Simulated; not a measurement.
CH4F2O2Si, SMILES `OC(F)O[SiH2]F`. The species carries charge 0 and has multiplicity 1. All single points use the PBE0-D4/def2-TZVP geometry. It is one conformer, not always the lowest.

```xyz
10

O    -2.147   -0.429    0.706
C    -0.855   -0.042    0.772
F    -0.100   -0.982    1.447
O    -0.319    0.098   -0.489
Si    1.262    0.305   -0.887
F     1.817    1.607   -0.154
H    -2.217   -1.142    0.059
H    -0.801    0.884    1.350
H     2.099   -0.832   -0.461
H     1.261    0.533   -2.343
```

Question: What is the dipole moment at r2SCAN/def2-TZVPP? (Best estimate.)

Answer: the program gave: 1.59 D, with components (-0.16, -0.70, -1.42) D in this frame, pointing from negative to positive charge.

Question: And with PBE, B3LYP, ωB97M-V? (An estimate is asked.)

Answer: The calculation gave: PBE 1.56 D, B3LYP 1.63 D, ωB97M-V 1.60 D.

Question: Give the Mulliken charges with r2SCAN, ωB97M-V, B3LYP in def2-TZVPP. (Best estimate.)

Answer: Computed: 
```tsv
atom	r2SCAN	ωB97M-V	B3LYP
O1	-0.31	-0.28	-0.29
C2	0.43	0.34	0.37
F3	-0.22	-0.21	-0.23
O4	-0.38	-0.36	-0.37
Si5	0.69	0.59	0.68
F6	-0.32	-0.31	-0.32
H7	0.21	0.19	0.20
H8	0.05	0.10	0.10
H9	-0.07	-0.03	-0.07
H10	-0.08	-0.03	-0.07
```

B3LYP here is the variant with VWN-RPA as its local correlation; programs differ in this.

Wall-clock times of runs on this molecule (10 atoms): PBE0-D4/def2-TZVPP single point, 2.2 s; wB97M-V/def2-TZVPP single point, 8 s; PBE0-D4/def2-TZVP relaxation, 35 s. They ran on 4 threads of Intel Xeon Platinum 8488C. The hosts were shared with other jobs. The program was a development build.
